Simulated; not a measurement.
Input (B3LYP/def2-TZVPD):

Input:
```yaml
crystal:
  periodic: [false, false, false]
  atoms:
    - {symbol: C, position_ang: [2.34511856, -0.42170586, -0.48687500]}
    - {symbol: C, position_ang: [1.64385616, -0.31529407, 0.85498724]}
    - {symbol: C, position_ang: [0.32019314, -0.07181899, 0.86782079]}
    - {symbol: C, position_ang: [-0.68022660, 0.13160930, -0.26943835]}
    - {symbol: C, position_ang: [-1.32603922, 1.52110479, -0.19735863]}
    - {symbol: C, position_ang: [-1.76861814, -0.94923654, -0.24983614]}
    - {symbol: H, position_ang: [1.74922456, -0.28796447, -1.42268860]}
    - {symbol: H, position_ang: [3.16394648, 0.30901746, -0.53924766]}
    - {symbol: H, position_ang: [2.83501348, -1.40134969, -0.57429745]}
    - {symbol: H, position_ang: [-0.19683913, 0.00596693, 1.84031705]}
    - {symbol: H, position_ang: [-0.15686972, 0.05810829, -1.22769936]}
    - {symbol: H, position_ang: [-2.08378978, 1.67539524, -0.97825868]}
    - {symbol: H, position_ang: [-1.81510679, 1.65927250, 0.77387811]}
    - {symbol: H, position_ang: [-0.56636226, 2.29972970, -0.29268399]}
    - {symbol: H, position_ang: [-2.52674692, -0.79907505, -1.03122811]}
    - {symbol: H, position_ang: [-1.32543283, -1.93841858, -0.38216476]}
    - {symbol: H, position_ang: [-2.28274061, -0.94863425, 0.71827406]}
basis:
  gaussian:
    orbitals: def2-TZVPD
hamiltonian:
  xc: {name: B3LYP}
total_charge: -1
output: {forces: true}
```

Output:

```
Functional definition: B3LYP
integrals: 0.29 GiB planned
1605 factors; their error is unknown
0.49 GiB of the device are held for the grids
1.90 GiB of device memory are held for the factors and their scratch space
mean field: 2.47 GiB planned
mean field evaluation 1: about -6390.0899 eV, gradient 6.9e1 eV
mean field evaluation 2: about -6311.3627 eV, gradient 1.5e2 eV
mean field evaluation 4: about -6402.0791 eV, gradient 1.0e1 eV
mean field evaluation 8: about -6402.3798 eV, gradient 1.9e-1 eV
mean field evaluation 16: about -6402.3346 eV, gradient 1.1e-2 eV
mean field -6402.33461482 eV, -235.2814574364 hartree, gradient 2.4e-5 eV, S^2 0.000000; 0 other end points of the search recorded, 0 dependent functions left out
the calculation of the forces begins
reference -6402.33497786 eV, -235.2814707777 hartree; 24, 24 occupied and 297, 297 virtual orbitals, 1605 factors
Total energy: -6402.33497786 eV, -235.2814707777 hartree
Atom 0 at     2.345119    -0.421706    -0.486875 Å, force     0.139945    -0.025333    -0.006092 eV/Å
Atom 1 at     1.643856    -0.315294     0.854987 Å, force    -0.082531     0.017458    -0.155227 eV/Å
Atom 2 at     0.320193    -0.071819     0.867821 Å, force    -0.046174     0.006209     0.148444 eV/Å
Atom 3 at    -0.680227     0.131609    -0.269438 Å, force     0.017517    -0.002641    -0.032730 eV/Å
Atom 4 at    -1.326039     1.521105    -0.197359 Å, force     0.001512     0.034813     0.016455 eV/Å
Atom 5 at    -1.768618    -0.949237    -0.249836 Å, force    -0.011083    -0.033731     0.014942 eV/Å
Atom 6 at     1.749225    -0.287964    -1.422689 Å, force    -0.010675     0.001010     0.046794 eV/Å
Atom 7 at     3.163946     0.309017    -0.539248 Å, force    -0.001112    -0.021072     0.005301 eV/Å
Atom 8 at     2.835013    -1.401350    -0.574297 Å, force     0.007810     0.019566     0.006089 eV/Å
Atom 9 at    -0.196839     0.005967     1.840317 Å, force     0.045817    -0.007914    -0.013554 eV/Å
Atom 10 at    -0.156870     0.058108    -1.227699 Å, force    -0.013889     0.002624    -0.004269 eV/Å
Atom 11 at    -2.083790     1.675395    -0.978259 Å, force     0.000538    -0.002290    -0.007467 eV/Å
Atom 12 at    -1.815107     1.659272     0.773878 Å, force    -0.009110     0.016842    -0.001794 eV/Å
Atom 13 at    -0.566362     2.299730    -0.292684 Å, force    -0.009317     0.021129    -0.003160 eV/Å
Atom 14 at    -2.526747    -0.799075    -1.031228 Å, force     0.001354     0.002340    -0.007338 eV/Å
Atom 15 at    -1.325433    -1.938419    -0.382165 Å, force    -0.016201    -0.016485    -0.003973 eV/Å
Atom 16 at    -2.282741    -0.948634     0.718274 Å, force    -0.014400    -0.012524    -0.002422 eV/Å
Dipole moment:    -1.179181     0.229552    -0.819875 e Å
```

It need not be the lowest isomer of its formula. Whether it binds its extra electron was not tested at this geometry.
